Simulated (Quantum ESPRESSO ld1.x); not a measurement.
All-electron atom: the francium ion Fr77+ in [Ne]. Method: non-relativistic Kohn-Sham, LDA (Slater exchange, VWN5 correlation), spin-unpolarised, spherical densities, point nucleus; relativity is left out, which matters for an element this heavy; computed with ld1.x of Quantum ESPRESSO 7.5.

Unscreened Slater integrals over Kohn-Sham orbitals (cm^-1). Empty in this configuration: 3p, 3s.

\begin{tabular}{lr}
integral & value \\ \hline
F0(3p,3p) & 1269300 \\
F2(3p,3p) & 636880 \\
F0(3p,3s) & 1223800 \\
G1(3p,3s) & 766870 \\
F0(3p,2p) & 1665500 \\
F2(3p,2p) & 448010 \\
G0(3p,2p) & 174260 \\
G2(3p,2p) & 196550 \\
F0(3p,2s) & 1601200 \\
G1(3p,2s) & 144690 \\
F0(3p,1s) & 1926900 \\
G1(3p,1s) & 224630 \\
F0(3s,3s) & 1187900 \\
F0(3s,2p) & 1553500 \\
G1(3s,2p) & 167080 \\
F0(3s,2s) & 1509800 \\
G0(3s,2s) & 132030 \\
F0(3s,1s) & 1777800 \\
G0(3s,1s) & 97879 \\
F0(2p,2p) & 3298400 \\
F2(2p,2p) & 1587300 \\
F0(2p,2s) & 2964100 \\
G1(2p,2s) & 1636100 \\
F0(2p,1s) & 4435700 \\
G1(2p,1s) & 885130 \\
F0(2s,2s) & 2759600 \\
F0(2s,1s) & 3856000 \\
G0(2s,1s) & 389650 \\
F0(1s,1s) & 1.1844e+07 \\
\end{tabular}

Timing: the run behind this took 1.2 s (wall time) on one thread (processor not recorded).
